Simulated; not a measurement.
System: CH3Cd, charge 1, singlet. Only the singlet was run. CH3Cd+ (SMILES [CH3][Cd+]).
B3LYP-D3(BJ)/def2-TZVP minimum from the program:
```
C
H 1 1.0845
H 1 1.0845 2 115.26
H 1 1.0845 2 115.26 3 -138.11
Cd 1 2.2011 2 102.77 4 -110.94
```
Charge +1, spin multiplicity 1.

Total energies in def2-TZVPP, 18 correlated electrons, 5 frozen orbitals. All rows but UCCSD(T) start from the restricted determinant; spin-orbit terms are left out. Cores are frozen in correlated methods (noble-gas shells, and filled d and f shells in the p block). Past Kr the def2 sets carry scalar-relativistic core potentials. The restricted determinant of CH3Cd+ ([CH3][Cd+], singlet) is unstable towards broken spin symmetry. UCCSD(T) starts from the lower, spin-broken UHF determinant (-206.22279 Eh, <S²> = 0.35), so it differs from CCSD(T) by its reference. 

```json
[
 {"method": "HF", "program": "unnamed code", "energy (Eh)": "-206.22000", "minus CCSDT(Q) (mEh)": "614.99"},
 {"method": "MP2", "program": "unnamed code", "energy (Eh)": "-206.82961", "minus CCSDT(Q) (mEh)": "5.38"},
 {"method": "CCSD", "program": "unnamed code", "energy (Eh)": "-206.81242", "minus CCSDT(Q) (mEh)": "22.58"},
 {"method": "CCSD(T)", "program": "unnamed code", "energy (Eh)": "-206.83478", "minus CCSDT(Q) (mEh)": "0.22"},
 {"method": "UCCSD(T)", "program": "unnamed code", "energy (Eh)": "-206.83335", "minus CCSDT(Q) (mEh)": "1.64"},
 {"method": "CCSDT(Q)", "program": "unnamed code", "energy (Eh)": "-206.83499", "minus CCSDT(Q) (mEh)": "0.00"}
]
```

Rough core times of the program's runs on a shared machine: CCSD(T) under 20 s, UCCSD(T) 70 s, CCSDT(Q) 40 min.
